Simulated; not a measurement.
Born–Oppenheimer molecular dynamics of BBrClH3O (7 atoms, charge 0, multiplicity 1). It starts at the highest image of a converged band, a first-order saddle point between two minima.

Computed with RKS PBE/def2-SVP.

```json
{
 "ensemble": "NVE (velocity Verlet)",
 "time step": "0.5 fs",
 "steps asked": "200",
 "starting velocities drawn for": "300 K",
 "seed": "3019"
}
```

First frame:

```xyz
7
Properties=species:S:1:pos:R:3
B 0.111 0.081 0.134
O -0.004 -0.076 1.615
H -0.942 -0.222 1.856
Cl 1.621 -0.529 -0.539
H -0.911 0.052 -0.513
Br 0.363 2.475 0.597
H 0.183 1.193 1.655
```

(1) What does the run give?

(2) What happens to the structure?

(3) How do temperature and energy run in time?

Answers

(1) All steps were run.

```json
{
  "steps done": "200",
  "time covered": "100 fs",
  "mean temperature over the second half": "970 K",
  "spread of the potential energy over the second half": "9.7 meV per atom",
  "mean potential energy of the second half above the start": "-61.8 meV per atom"
}
```

The conserved energy stayed within 0.12 meV per atom of its start (net change 0.1 meV per atom), so the integration is sound. The kinetic energy rose, since the run started high on the potential surface and went downhill. It ends in pieces (BClH2O + BrH), so much of that is their flight and rotation, not heat. A run of 0.1 ps of so small a system gives no equilibrium averages. The orbitals stay closed-shell, which can raise the energy where a bond breaks towards radicals; this wasn't checked here.

(2) Between its relaxed ends the band would form B1–Br6, O2–H7 and break Br6–H7. These pairs go: B1–Br6 2.45 → 3.69 Å, O2–H7 1.28 → 5.06 Å, Br6–H7 1.67 → 1.45 Å. In the last frame they stand as before the step (other bonds may differ from the relaxed reactants and products). It ends as BClH2O + BrH. Pairs count as bonded within 1.25 times the sum of covalent radii (0.12 Å more for H–H). This is one draw of velocities; another would differ in detail.

(3) 
```csv
time (fs),T (K),potential energy less start (eV),conserved less start (meV/atom)
0.0,300,0.000,0.00
5.0,212,0.057,0.05
10.0,154,0.095,0.08
15.0,176,0.081,0.10
20.0,320,-0.012,0.07
25.0,413,-0.073,0.08
30.0,486,-0.120,0.08
35.0,601,-0.194,0.05
40.0,772,-0.305,0.00
45.0,860,-0.362,0.01
50.0,803,-0.325,0.07
55.0,801,-0.323,0.07
60.0,833,-0.344,0.07
65.0,917,-0.399,0.08
70.0,999,-0.451,0.08
75.0,987,-0.444,0.05
80.0,998,-0.451,0.01
85.0,1046,-0.482,0.00
90.0,1099,-0.516,0.04
95.0,1082,-0.505,0.09
100.0,1044,-0.480,0.10
```

Time of the run: 4.9 min on 2 threads of Arm Neoverse V1 (shared host), peak memory 0.14 GiB.
